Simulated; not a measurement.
Reactions of `C[SiH2][SiH]1C=N1`.

Program: an electronic-structure code. Geometries: PBE0-D4/def2-TZVP. ΔE: electronic, gas phase. CCSD(T)/CBS is the MP2 limit (def2-TZVPP, def2-QZVPP) plus CCSD(T) − MP2 in def2-TZVPP, frozen cores. This one scheme is used for every species. DFT in def2-TZVPP. Elements past krypton have def2 core potentials. For Br, Sn outer-core shells are correlated without core-valence functions, which leaves a few kJ/mol of doubt a bond. Scalar relativity is left out up to krypton. Each species was taken in one conformer, which may not be the lowest.

```json
{"reaction": "`C[SiH2][SiH]1C=N1` → `[SiH3]C1=CN1[SiH3]`", "PBE-D4 (kcal/mol)": "50.3", "ωB97M-V (kcal/mol)": "48.1"}
{"reaction": "`C[SiH2][SiH]1C=N1` → `NC#C[SiH2][SiH3]`", "PBE-D4 (kcal/mol)": "12.1", "ωB97M-V (kcal/mol)": "11.2"}
{"reaction": "`C[SiH2][SiH]1C=N1` + HBr → `Br[SiH]1C=N1` + `C[SiH3]`", "PBE-D4 (kcal/mol)": "-16.7", "ωB97M-V (kcal/mol)": "-21.8"}
{"reaction": "`C[SiH2][SiH]1C=N1` + `BOC=N` → `N=C[SiH]1C=N1` + `BO[SiH2]C`", "PBE-D4 (kcal/mol)": "-20.5", "ωB97M-V (kcal/mol)": "-27.1"}
{"reaction": "`C[SiH2][SiH]1C=N1` + `BCN[SiH3]` → `BCN[SiH2]C` + `[SiH3][SiH]1C=N1`", "PBE-D4 (kcal/mol)": "-1.2", "ωB97M-V (kcal/mol)": "-1.4"}
{"reaction": "`C[SiH2][SiH]1C=N1` + `[CH3][AlH][SnH3]` → `C[SiH2][AlH][SnH3]` + `C[SiH]1C=N1`", "PBE-D4 (kcal/mol)": "0.4", "ωB97M-V (kcal/mol)": "0.0"}
{"reaction": "`C[SiH2][SiH]1C=N1` → `[SiH3]/N=C1\\C[SiH2]1`", "PBE-D4 (kcal/mol)": "16.1", "ωB97M-V (kcal/mol)": "14.9"}
{"reaction": "`C[SiH2][SiH]1C=N1` → `C1=N[SiH2]C[SiH2]1`", "PBE-D4 (kcal/mol)": "-31.1", "ωB97M-V (kcal/mol)": "-36.7"}
{"reaction": "`C[SiH2][SiH]1C=N1` + `CO[SiH](O)O` → `CO[SiH]1C=N1` + `C[SiH2][SiH](O)O`", "PBE-D4 (kcal/mol)": "12.1", "ωB97M-V (kcal/mol)": "11.3"}
{"reaction": "`C[SiH2][SiH]1C=N1` + `C=CN[SiH2]Cl` → `C=CN(C)[SiH2]Cl` + `[SiH3][SiH]1C=N1`", "PBE-D4 (kcal/mol)": "14.8", "ωB97M-V (kcal/mol)": "15.2"}
```

Problem. Give the CCSD(T)/CBS values in the same order. (An estimate is asked.)

Solution. The calculation gave: 47.4, 10.7, -20.6, -27.3, -1.3, -0.1, 16.4, -35.7, 12.1, 14.8 kcal/mol.

Largest T1 diagnostic: 0.017, for `[SiH3][SiH]1C=N1`.

Wall times of runs on species here (2 to 15 atoms): PBE-D4/def2-TZVPP single point (22 runs), 0.55 to 6.5 s each on 2 to 4 threads, plus one NVIDIA H100 GPU for one of the runs; B97M-V/def2-TZVPP single point (14 runs), 1.4 to 17 s each on 2 to 4 threads; MP2/def2-QZVPP single point (20 runs), 2.5 to 36 s each on 2 to 4 threads, plus one NVIDIA H100 GPU for 2 of the runs; PBE0-D4/def2-TZVP vibrational analysis (14 runs), 3.5 s to 2.8 min each on 2 to 4 threads, plus one NVIDIA H100 GPU for one of the runs. They ran on various AMD EPYC, Arm Neoverse and Intel Xeon processors (where recorded). Some hosts and some GPUs were shared, so the times are rough. The program was a development build.
